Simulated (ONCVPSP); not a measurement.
**Building the ONCV potential for Al (Z = 13) (PBEsol, non-relativistic).**

| Quantity | Value |
| --- | --- |
| Element | aluminium (Al) |
| Generator | ONCVPSP 4.0.1 |
| Type | optimised norm-conserving Vanderbilt (ONCV) |
| Functional | PBEsol |
| Relativity | non-relativistic |
| Frozen core | [Ne] |
| Valence charge | 3 |
| Reference configuration | 3s1.5 3p1.5 |
| Partial waves | 3s: rc 1.95 bohr, ncon 3, nbas 7, qcut 2.8 1/bohr, 2 projectors, debl 2.9 Ha; 3p: rc 1.75 bohr, ncon 4, nbas 8, qcut 4.8 1/bohr, 1 projector |
| Local potential | polynomial inside 1.75 bohr (lpopt 5, dvloc0 4 Ha) |
| Core correction | Teter function fitted to the true core (icmod 2), fcfact 0.65 |

All-electron outer shells of the reference configuration (PBEsol, non-relativistic, ld1.x):

| shell | level (eV) | outermost node (bohr) | outermost maximum (bohr) |
| --- | --- | --- | --- |
| 2s | -108.33 | 0.17 | 0.50 |
| 2p | -70.50 | – | 0.43 |
| 3s | -8.11 | 0.80 | 2.09 |
| 3p | -3.03 | 0.82 | 2.61 |

Calculated quality:

* Cutoffs needed: 8.5 Ha and 34 Ha (the cutoffs (Ha) at which the residual kinetic energy of the hardest occupied pseudo-wave falls to 1 and 0.1 mHa per electron) The cutoffs count occupied waves only; projector 2 of the s channel, the hardest unoccupied one, needs 41 Ha at the loose tolerance.
* Ghost test: no bound ghost flagged; no localised positive-energy state flagged
* Largest excitation error: +15 meV (all-electron minus pseudo) for 3s1 3p0, out of 4 test configurations
* rms error of d²Exc/dni dnj: 1.87 mHa without and 0.43 mHa with the model core

Generation and tests took about 2.4 s on one core of a shared server CPU.
